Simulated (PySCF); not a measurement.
Compound: In(NMe3)H3, C₃H₁₂InN.
Z-matrix (Å and degrees, PBE0-D3(BJ)/def2-SVP geometry), rows numbered from 1:
```
In
N   1  2.4050
C   2  1.4595  1  107.75
C   2  1.4593  1  108.10  3   120.02
C   2  1.4594  1  107.86  3  -119.88
H   3  1.1071  2  111.32  1  -179.79
H   3  1.0990  2  109.71  1    59.71
H   3  1.0989  2  109.70  1   -59.19
H   4  1.0990  2  109.71  1   -58.99
H   4  1.0990  2  109.70  1    59.93
H   4  1.1071  2  111.32  1  -179.55
H   5  1.0989  2  109.72  1   -59.80
H   5  1.0990  2  109.71  1    59.10
H   5  1.1071  2  111.33  1   179.61
H   1  1.7457  2   96.15  3    58.42
H   1  1.7457  2   96.26  3   -61.54
H   1  1.7457  2   96.40  3   178.38
```

Computed at PBE0/pcSseg-1 (def2-TZVP on In) (PySCF, non-relativistic but for the core potentials past Kr), with Q(14N) = 0.02044 b: N2, 14N (I = 1): χzz = -4.383 MHz, η = 0.000.

Q: Where would the pure quadrupole (NQR) lines of 14N at N2 fall for the rigid, isolated species?

A: From ν± = (3/4)|χ|(1 ± η/3) and ν0 = |χ|η/2: ν+ 3.288 MHz, ν− 3.287 MHz, ν0 0.001 MHz (nitrogen bonded to 3 C and In).

In a crystal, neighbours and librations shift these lines. Atoms past krypton carry effective core potentials; spin–orbit coupling is left out. A larger basis could move these couplings by a tenth or more.

These values come from a run that also computed NMR shieldings. The run took 44 s wall (grids of density and orbitals included) on one thread, Arm Neoverse N1 (aarch64), no GPU, shared host with 64 logical CPUs at a one-minute load of 19, and the process peaked at 1.0 GiB of memory.
